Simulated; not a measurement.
Molecule: VO2 (charge 0, doublet). SMILES: [O]=[V]=[O]
Geometry from a B3LYP-D3(BJ)/def2-TZVP optimisation:
```
V
O 1 1.6098
O 1 1.6098 2 115.86
```
Charge 0, spin multiplicity 2.

Wanted: vertical electron affinity (to the triplet state of charge -1; a negative value means that the extra electron is unbound and the number depends on the basis; each state is the SCF solution reached for its spin; the UHF <S^2> is 2.12 for the triplet (pure: 2.00) and 1.53 for the doublet (pure: 0.75); for the triplet T1 is 0.050; for the doublet T1 is 0.117), in eV. Frozen core in correlated methods unless marked; unrestricted references for open shells; no spin-orbit coupling. The frozen core is the preceding noble-gas configuration, with the filled d and f shells of earlier blocks. No relativistic terms. Rows without aug- sets lack part of the diffuse shells that anions need, so they hang on the basis. 

```tsv
level	program	vertical electron affinity (eV)
PBE/def2-TZVPD	unnamed code	1.68
r2SCAN/def2-TZVPD	unnamed code	?
CAM-B3LYP/def2-TZVPD	unnamed code	?
wB97M-V/def2-TZVPD	unnamed code	1.82
wB97X-V/def2-TZVPD	unnamed code	1.79
B2PLYP/def2-TZVPD	unnamed code	1.54
MP2/def2-SVPD	unnamed code	?
MP2/def2-TZVPPD	unnamed code	3.93
CCSD(T)/def2-TZVPPD	unnamed code	1.82
```

Q: Fill in the missing entries.

A: 
- r2SCAN/def2-TZVPD, vertical electron affinity (eV): 1.85
- CAM-B3LYP/def2-TZVPD, vertical electron affinity (eV): 1.99
- MP2/def2-SVPD, vertical electron affinity (eV): 3.78
